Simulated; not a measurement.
Reactions of GeH$_{7}$NSSi (`N[SiH2][S][GeH3]`).

Gas-phase electronic energies from the program, PBE0-D4/def2-TZVP geometries. CCSD(T)/CBS is the MP2 limit (def2-TZVPP, def2-QZVPP) plus CCSD(T) − MP2 in def2-TZVPP, frozen cores. This one scheme is used for every species. DFT in def2-TZVPP. def2 core potentials past Kr. For Ge, Sn outer-core shells are correlated without core-valence functions, which leaves a few kJ/mol of doubt a bond. Scalar relativity is left out up to krypton. One conformer a species, not always the lowest.

```csv
reaction,B2PLYP (kJ/mol)
`N[SiH2][S][GeH3]` + `BN` → `N[BH][GeH3]` + `N[SiH2]S`,57
`N[SiH2][S][GeH3]` + `BO` → `B[O][GeH3]` + `N[SiH2]S`,24
`N[SiH2][S][GeH3]` + ethanol → `CC[O][GeH3]` + `N[SiH2]S`,24
`N[SiH2][S][GeH3]` + `[NH2][GeH2][NH2]` → `N[SiH2][NH][GeH2][NH2]` + `[SH][GeH3]`,-6
`N[SiH2][S][GeH3]` + `[SiH3]S` → `N[SiH2]S[SiH3]` + `[SH][GeH3]`,0
`N[SiH2][S][GeH3]` + dimethylamine → `C[N](C)[GeH3]` + `N[SiH2]S`,54
`N[SiH2][S][GeH3]` + `OC(O)F` → `OC(F)[O][GeH3]` + `N[SiH2]S`,15
`N[SiH2][S][GeH3]` + `[OH][SnH3]` → `N[SiH2][O][SnH3]` + `[SH][GeH3]`,-60
`N[SiH2][S][GeH3]` + silanol → `N[SiH2]O[SiH3]` + `[SH][GeH3]`,-60
`N[SiH2][S][GeH3]` + `N[SiH2][SiH3]` → `[SiH3][SiH2][NH][GeH3]` + `N[SiH2]S`,41
```

(1) Give the CCSD(T)/CBS values in the same order. (An estimate is asked.)

Largest T1 diagnostic: 0.014, for `BO`.

## Answers

(1) Computed: 56, 32, 30, -2, 1, 53, 21, -57, -52, 42 kJ/mol.

Wall-clock times of runs on species here (5 to 14 atoms): PBE0-D4/def2-TZVPP single point (23 runs), 0.65 to 11 s each on 2 to 4 threads, plus one NVIDIA H100 GPU for one of the runs; PBE0-D4/def2-TZVP vibrational analysis (18 runs), 9 s to 6.4 min each on 2 to 4 threads. They ran on various AMD EPYC and Arm Neoverse processors (where recorded). Some hosts and some GPUs were shared, so the times are rough. The program was a development build.
